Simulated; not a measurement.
Reaction (ligand exchange at a P–N bond): `NPNCF` + `[SiH3]S` → `NPS[SiH3]` + `NCF`

Gas-phase electronic energies from the program, PBE0-D4/def2-TZVP geometries. CCSD(T)/CBS adds triple-zeta CCSD(T) − MP2 to the extrapolated MP2 energy (def2 sets, frozen cores). Functionals use def2-TZVPP. B3LYP here is the variant with VWN-RPA as its local correlation; programs differ in this. Each species was taken in one conformer, which may not be the lowest.

(1) Is it downhill or uphill in electronic energy at CCSD(T)/CBS, and by how much? (Best estimate.)

(2) What do these levels give: LDA (SPW92), PBE-D4, revPBE-D4, CAM-B3LYP-D4, PBE, B3LYP? (Estimate.)

(3) What do rigid-rotor, harmonic-oscillator terms from PBE0-D4/def2-TZVP frequencies (298.15 K, 1 bar) make of the CCSD(T)/CBS value? (Best estimate.)

Largest T1 diagnostic among the species: 0.013.

Answers

(1) Computed: Downhill: ΔE = -21.7 kJ/mol.

(2) Computed: LDA (SPW92) -21.7, PBE-D4 -31.7, revPBE-D4 -31.9, CAM-B3LYP-D4 -14.0, PBE -30.4, B3LYP -20.8 kJ/mol.

(3) The calculation gave: ΔZPE = +7.6 kJ/mol, ΔH = -13.6 kJ/mol, ΔS = 9 J/(mol·K), ΔG = -16.2 kJ/mol.

From BLYP to BHLYP (50 % exact exchange), in def2-TZVPP and without D4, ΔE moves by +8.9 kJ/mol. In def2-TZVPP, CCSD(T) changes the Hartree–Fock value by −5.8 kJ/mol (the triples alone add −2.7 kJ/mol) and MP2 changes it by −10.0 kJ/mol. Leaving LDA and LC-ωPBE aside and taking each functional with its dispersion term where it has one, the values spread over 17.9 kJ/mol, from revPBE-D4 to CAM-B3LYP-D4. LDA lies +8.8 kJ/mol from PBE without D4.

Wall times of runs on species here (6 to 11 atoms): revPBE-D4/def2-TZVPP single point (4 runs), 0.8 to 3.2 s each; CAM-B3LYP-D4/def2-TZVPP single point (4 runs), 1.3 to 6 s each; B3LYP-D4/def2-TZVPP single point (4 runs), 1.4 to 7.5 s each; PBE0-D4/def2-TZVP vibrational analysis (4 runs), 28 s to 2.7 min each. They ran on 2 to 4 threads of various AMD EPYC, Arm Neoverse and Intel Xeon processors (where recorded). Some hosts were shared, and the program was a development build.
